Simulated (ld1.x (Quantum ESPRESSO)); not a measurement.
Pt: excitation energies, all-electron against PAW

```json
{
 "Element": "platinum",
 "Generator": "ld1.x (Quantum ESPRESSO) 7.5",
 "Type": "PAW",
 "Functional": "LDA (PZ)",
 "Relativity": "scalar-relativistic",
 "Frozen core": "[Kr] 4d10 4f14",
 "Valence charge": "18",
 "Reference configuration": "5s2 5p6 5d9 6s0.5 6p0 (charge +0.5)",
 "Partial waves": "5s (bound): rcut 1.20, rcutus 1.30 bohr; 6s (bound): rcut 1.20, rcutus 1.30 bohr; 5p (bound): rcut 1.45, rcutus 1.70 bohr; 6p (bound, empty): rcut 1.45, rcutus 1.70 bohr; 5d (bound): rcut 1.60, rcutus 2.00 bohr; 5d channel at 1.85 Ry: rcut 1.60, rcutus 2.00 bohr",
 "Local potential": "all-electron potential smoothed inside 1.45 bohr (lloc = -1)",
 "Core correction": "Bessel-smoothed model core inside 1.25 bohr",
 "Augmentation charge": "BESSEL, radius 0.90 bohr"
}
```

Energies are relative to the spin-unpolarised reference configuration 5s2 5p6 5d9 6s0.5 6p0; without spin polarisation the order of configurations can differ from experiment. Not all tests gave a result: test run stopped at test 4 of 9 (negative rho).

Its overlap operator is not positive definite in a basis up to 400 Ry (lowest eigenvalue p -0.02, d -0.57), so the file is unfit for use: the generalised eigenproblem breaks down once the basis is large enough, and its test numbers describe a broken file.

| valence configuration | charge | ΔE all-electron (eV) | error AE − PS (meV) |
| --- | --- | --- | --- |
| 5s2 5p6 5d9 6s1 6p0 | 0 | -3.860 | +1.1 |
| 5s2 5p6 5d9 6s0 6p0 | +1 | 5.684 | -2.1 |
| 5s2 5p6 5d8 6s0 6p0 | +2 | 25.943 | -2.4 |

The ghost test of this file was not conclusive.

Run time: the calculation behind this took 6.5 s of wall time on one thread (processor not recorded).
